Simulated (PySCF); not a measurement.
Checking a proposed structure

A compound C$_{7}$H$_{13}$FOSi gives the data below (simulated from a calculation) and was assigned the structure `C=C(C)/C=C(\CCF)[SiH2]O`.

$^{13}$C{$^{1}$H} NMR (computed): δ 158.0 (C), 147.3 (C), 119.5 (CH2), 115.7 (CH), 76.3 (CH2), 24.4 (CH3), 23.3 (CH3).

$^{1}$H NMR (500 MHz, computed): δ 5.39 (s, 1H), 5.09 (m, 2H), 5.03 (m, 2H), 4.95 (m, 1H), 4.95 (m, 1H), 2.31 (s, 3H), 2.05 (s, 3H).

Calculated, not measured (PySCF 2.14.0 with density-fitted response routines): shieldings: GIAO PBE0/pcSseg-1, GFN2-xTB structure. One conformer, no relativistic terms, equivalent nuclei averaged, no solvent model.

Referencing at the same level of theory: $^{1}$H (σ = 31.72 ppm) and $^{13}$C (σ = 186.93 ppm) against TMS.

Question: Compare with the shifts computed for the proposed structure, pairing carbons in order of shift.

Answer: Structure with atom numbers: `[CH2:1]=[C:2]([CH3:3])/[CH:4]=[C:5](\[CH2:6][CH2:7][F:8])[SiH2:9][OH:10]`. Each H is labelled by its parent atom.

```csv
atom,computed for proposal,given list,difference
C2,150.4,158.0,-7.6
C5,150.1,147.3,+2.8
C4,146.9,119.5,+27.4
C1,120.9,115.7,+5.2
C7,92.1,76.3,+15.8
C6,36.7,24.4,+12.3
C3,27.3,23.3,+4.0
```

The rms difference is 13.4 ppm and the largest +27.4 ppm at C4 (alkene CH). The carbon types in order of shift don't match either: C, C, CH, CH2, CH2, CH2, CH3 for the proposal against C, C, CH2, CH, CH2, CH3, CH3 in the data. The proposal doesn't fit.

Question: Which isomer fits?

Answer: SMILES C=C(C)/C=C(\C)O[SiH2]CF.

Carbon types of the structure: 2 × C, 1 × CH, 2 × CH2, 2 × CH3, leaving 2 H on heteroatoms. δC 158.0: alkene carbon bearing oxygen; an sp2 carbon further deshielded by the attached heteroatom. δC 147.3: fully substituted alkene carbon; an sp2 carbon of a C=C bond. δC 119.5: terminal =CH2 carbon; as expected for a trigonal carbon in a double bond. δC 76.3: sp3 CH2 bonded to F and Si; deshielded by the electronegative neighbour.

Other isomers checked: C=C[C@@]1([C@@H](F)OC)CC[SiH2]1 (rms 27.0 ppm); O[SiH2]/C(=C\C1CC1)CCF (rms 36.6 ppm).

The shifts were computed for this structure.

Splittings by $^{19}$F in the carbon and heteronuclear signals aren't shown, as no couplings were computed. Shifts are as computed. Against solution values, carbons near 30 ppm lie about +3 ppm off and those near 130 ppm about +5 ppm. Of 1211 compounds with measured shifts, 218 miss one by over three times the rms of a fit or turn the order of signals round; such compounds aren't used in these exercises. Multiplicities follow the n + 1 count of equivalent neighbours, as no J values were calculated; m marks all less simple cases, F and P coupling included.

Run times: 4 timed runs behind this (PBE0/pcSseg-1 NMR shielding; inputs of 23 atoms) took 49 to 58 s of wall time each, on one thread of Arm Neoverse V1 or Arm Neoverse V2. The hosts were shared with other jobs.
